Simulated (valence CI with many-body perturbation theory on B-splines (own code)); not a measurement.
## Og CVI: calculated level list

Calculated by valence CI with perturbative core correlation (CI+MBPT): three valence electrons over a frozen Dirac-Fock core [Ne], a basis of 11 s, 11 p, 10 d, 8 f, 5 g, 2 h functions for each j, with the one-electron correlation potential Σ1, the two-electron term Σ2, the three-electron term Σ3, Breit, model QED; selected CI, second order for the rest, scaled by the run's own slope (own B-spline code, finite nucleus).

The last digits are not significant, and no measured levels were compared; by estimate large intervals hold to a few tenths of a per cent, small ones and those within an open d or f shell to about a per cent. The start configuration was taken from a lighter ion of the sequence.

Levels 1 to 45 of 167, with energies above the lowest level, (3s^2 3p1/2) J=1/2. "Leading %" is the weight of the configuration and term that name the level; weights of strongly mixed levels are sums over their largest components and can fall short. In the jj column 3d3/2^4 stands for four electrons in 3d with j = 3/2.

| No. | Configuration | Term | J | E (eV) | Leading % | g | Second component | Leading jj |
| --- | --- | --- | --- | --- | --- | --- | --- | --- |
| 1 | 3s2 3p | 2P° | 1/2 | 0.0 | 100 | 0.604 |  | 3s^2 3p1/2 (100 %) |
| 2 | 3s 3p2 | 4P | 1/2 | 323.1 | 46 | 1.962 | 33 % 3s 3p2 2S | 3s 3p1/2^2 (100 %) |
| 3 | 3s2 3p | 2P° | 3/2 | 4128.3 | 99 | 1.295 |  | 3s^2 3p3/2 (99 %) |
| 4 | 3s 3p2 | 4P | 3/2 | 4387.6 | 85 | 1.565 | 12 % 3s 3p2 2D | 3s 3p1/2 3p3/2 (99 %) |
| 5 | 3s 3p2 | 2D | 5/2 | 4421.2 | 66 | 1.289 | 34 % 3s 3p2 4P | 3s 3p1/2 3p3/2 (100 %) |
| 6 | 3s 3p2 | 2D | 3/2 | 4453.9 | 41 | 0.974 | 33 % 3s 3p2 2P | 3s 3p1/2 3p3/2 (79 %) |
| 7 | 3s 3p2 | 2P | 1/2 | 4476.3 | 67 | 1.300 | 33 % 3s 3p2 4P | 3s 3p1/2 3p3/2 (100 %) |
| 8 | 3s2 3d | 2D | 3/2 | 4559.8 | 77 | 0.804 | 14 % 3s 3p2 2D | 3s^2 3d3/2 (77 %) |
| 9 | 3s 3p 3d | 4F° | 3/2 | 4759.3 | 54 | 0.703 | 12 % 3s 3p 3d 2D° | 3s 3p1/2 3d3/2 (80 %) |
| 10 | 3p3 | 2P° | 3/2 | 4787.6 | 30 | 1.045 | 21 % 3s 3p 3d 4F° | 3p1/2^2 3p3/2 (61 %) |
| 11 | 3s 3p 3d | 2F° | 5/2 | 4800.9 | 39 | 0.971 | 35 % 3s 3p 3d 4F° | 3s 3p1/2 3d3/2 (100 %) |
| 12 | 3s 3p 3d | 4D° | 1/2 | 4860.3 | 51 | 0.413 | 43 % 3s 3p 3d 2P° | 3s 3p1/2 3d3/2 (100 %) |
| 13 | 3s 3p 3d | 2P° | 3/2 | 4882.2 | 25 | 1.212 | 22 % 3s 3p 3d 4D° | 3s 3p1/2 3d3/2 (82 %) |
| 14 | 3p2 3d | 2D | 3/2 | 5158.5 | 44 | 0.759 | 31 % 3p2 3d 4F | 3p1/2^2 3d3/2 (99 %) |
| 15 | 3s2 3d | 2D | 5/2 | 5233.4 | 99 | 1.164 |  | 3s^2 3d5/2 (99 %) |
| 16 | 3s 3p 3d | 4P° | 5/2 | 5498.0 | 39 | 1.331 | 32 % 3s 3p 3d 4D° | 3s 3p1/2 3d5/2 (100 %) |
| 17 | 3s 3p 3d | 2F° | 7/2 | 5527.6 | 43 | 1.197 | 35 % 3s 3p 3d 4F° | 3s 3p1/2 3d5/2 (100 %) |
| 18 | 3s 3p 3d | 2F° | 5/2 | 5548.7 | 49 | 1.007 | 25 % 3s 3p 3d 2D° | 3s 3p1/2 3d5/2 (100 %) |
| 19 | 3s 3p 3d | 2P° | 3/2 | 5552.6 | 40 | 1.112 | 29 % 3s 3p 3d 2D° | 3s 3p1/2 3d5/2 (99 %) |
| 20 | 3p2 3d | 2D | 5/2 | 5887.7 | 38 | 1.165 | 18 % 3p2 3d 4D | 3p1/2^2 3d5/2 (99 %) |
| 21 | 3s 3p2 | 4P | 5/2 | 8538.1 | 66 | 1.421 | 34 % 3s 3p2 2D | 3s 3p3/2^2 (100 %) |
| 22 | 3s 3p2 | 2S | 1/2 | 8607.6 | 67 | 1.932 | 21 % 3s 3p2 4P | 3s 3p3/2^2 (100 %) |
| 23 | 3s 3p2 | 2P | 3/2 | 8619.2 | 56 | 1.166 | 33 % 3s 3p2 2D | 3s 3p3/2^2 (100 %) |
| 24 | 3p3 | 2D° | 5/2 | 8878.8 | 63 | 1.170 | 14 % 3s 3p 3d 4D° | 3p1/2 3p3/2^2 (63 %) |
| 25 | 3p3 | 4S° | 3/2 | 8891.9 | 49 | 1.418 | 40 % 3p3 2D° | 3p1/2 3p3/2^2 (88 %) |
| 26 | 3p3 | 2P° | 1/2 | 8923.7 | 74 | 0.846 | 13 % 3s 3p 3d 2P° | 3p1/2 3p3/2^2 (74 %) |
| 27 | 3s 3p 3d | 4D° | 3/2 | 8936.8 | 43 | 1.212 | 28 % 3s 3p 3d 4P° | 3s 3p3/2 3d3/2 (94 %) |
| 28 | 3s 3p 3d | 4P° | 1/2 | 8940.3 | 68 | 1.853 | 21 % 3s 3p 3d 4D° | 3s 3p3/2 3d3/2 (93 %) |
| 29 | 3s 3p 3d | 2F° | 7/2 | 8949.3 | 50 | 1.166 | 42 % 3s 3p 3d 4F° | 3s 3p3/2 3d3/2 (100 %) |
| 30 | 3s 3p 3d | 4F° | 5/2 | 8950.0 | 26 | 1.126 | 26 % 3s 3p 3d 4D° | 3s 3p3/2 3d3/2 (77 %) |
| 31 | 3s 3p 3d | 2D° | 3/2 | 9006.8 | 55 | 0.982 | 15 % 3s 3p 3d 4P° | 3s 3p3/2 3d3/2 (94 %) |
| 32 | 3s 3p 3d | 2F° | 5/2 | 9021.2 | 56 | 0.971 | 13 % 3p3 2D° | 3s 3p3/2 3d3/2 (86 %) |
| 33 | 3s 3p 3d | 2P° | 1/2 | 9038.2 | 55 | 0.595 | 18 % 3s 3p 3d 4D° | 3s 3p3/2 3d3/2 (82 %) |
| 34 | 3p2 3d | 2F | 5/2 | 9229.6 | 45 | 0.931 | 36 % 3p2 3d 4F | 3p1/2 3p3/2 3d3/2 (91 %) |
| 35 | 3p2 3d | 4F | 3/2 | 9245.3 | 41 | 0.848 | 25 % 3p2 3d 4D | 3p1/2 3p3/2 3d3/2 (98 %) |
| 36 | 3p2 3d | 4D | 1/2 | 9252.0 | 80 | 0.150 | 16 % 3p2 3d 2P | 3p1/2 3p3/2 3d3/2 (100 %) |
| 37 | 3p2 3d | 2G | 7/2 | 9258.8 | 59 | 0.972 | 25 % 3p2 3d 2F | 3p1/2 3p3/2 3d3/2 (100 %) |
| 38 | 3p2 3d | 2D | 3/2 | 9309.5 | 27 | 0.985 | 18 % 3p2 3d 4P | 3p1/2 3p3/2 3d3/2 (72 %) |
| 39 | 3p2 3d | 2D | 5/2 | 9309.6 | 29 | 1.082 | 21 % 3p2 3d 4F | 3p1/2 3p3/2 3d3/2 (83 %) |
| 40 | 3p2 3d | 2P | 1/2 | 9318.1 | 30 | 1.676 | 28 % 3p2 3d 4P | 3p1/2 3p3/2 3d3/2 (82 %) |
| 41 | 3s 3d2 | 4F | 3/2 | 9360.1 | 51 | 0.673 | 17 % 3s 3d2 2D | 3s 3d3/2^2 (70 %) |
| 42 | 3s 3d2 | 4F | 5/2 | 9389.9 | 26 | 1.022 | 23 % 3s 3d2 2F | 3s 3d3/2^2 (74 %) |
| 43 | 3s 3d2 | 4P | 1/2 | 9425.7 | 38 | 1.958 | 31 % 3s 3d2 2S | 3s 3d3/2^2 (82 %) |
| 44 | 3s 3p 3d | 4F° | 9/2 | 9592.5 | 100 | 1.294 |  | 3s 3p3/2 3d5/2 (100 %) |
| 45 | 3p 3d2 | 4G° | 5/2 | 9609.7 | 49 | 0.724 | 38 % 3p 3d2 2F° | 3p1/2 3d3/2^2 (100 %) |

The ionisation energy to 3s2 1S_0 of the next ion comes out as 22809 eV. All 167 levels together are meant to be complete up to 15079.6 eV.

Timing: a run of the calculation behind this took 80 s of wall time on one thread of Arm Neoverse V1. The host was shared, so the time is rough.
